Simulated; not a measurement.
Reactions of FGaH4N2 (`[NH2][Ga]([NH2])[F]`).

Calculated with an electronic-structure code (gas phase, PBE0-D4/def2-TZVP geometries, no zero-point term in ΔE). CCSD(T)/CBS is the MP2 limit (def2-TZVPP, def2-QZVPP) plus CCSD(T) − MP2 in def2-TZVPP, frozen cores. This one scheme is used for every species. For Ga outer-core shells are correlated without core-valence functions, which leaves a few kJ/mol of doubt a bond. Scalar relativity is left out up to krypton. One conformer a species, not always the lowest.

Question: Order these by ΔE at CCSD(T)/CBS, lowest first. (Best estimate.)
A. `[NH2][Ga]([NH2])[F]` + silanol → `[NH2][Ga]([F])[O][SiH3]` + NH₃
B. `[NH2][Ga]([NH2])[F]` + `FC1BN1` → `[NH2][Ga]([F])[C]1(F)BN1` + NH₃
C. `[NH2][Ga]([NH2])[F]` + HCl → `[NH2][Ga]([F])[Cl]` + NH₃
D. `[NH2][Ga]([NH2])[F]` + H₂O → `[NH2][Ga]([NH2])[OH]` + H–F
E. `[NH2][Ga]([NH2])[F]` + H₂S → `[NH2][Ga]([NH2])[SH]` + H–F
F. `[NH2][Ga]([NH2])[F]` + CH₃OH → `C[O][Ga]([NH2])[F]` + NH₃
G. `[NH2][Ga]([NH2])[F]` + NH₃ → `[NH2][Ga]([NH2])[NH2]` + H–F

Answer: C (-0.79 eV), A (-0.36 eV), F (-0.15 eV), E (-0.03 eV), D (+0.34 eV), B (+0.45 eV), G (+0.57 eV).

Largest T1 diagnostic: 0.014, for `[NH2][Ga]([F])[C]1(F)BN1`.

Wall-clock times of runs on species here: PBE0-D4/def2-TZVP vibrational analysis (15 runs), 0.8 s to 3.8 min each. They ran on 2 to 4 threads of various AMD EPYC, Arm Neoverse and Intel Xeon processors (where recorded), plus one NVIDIA H100 GPU for one of the runs. Some shared hosts and GPUs; development build.
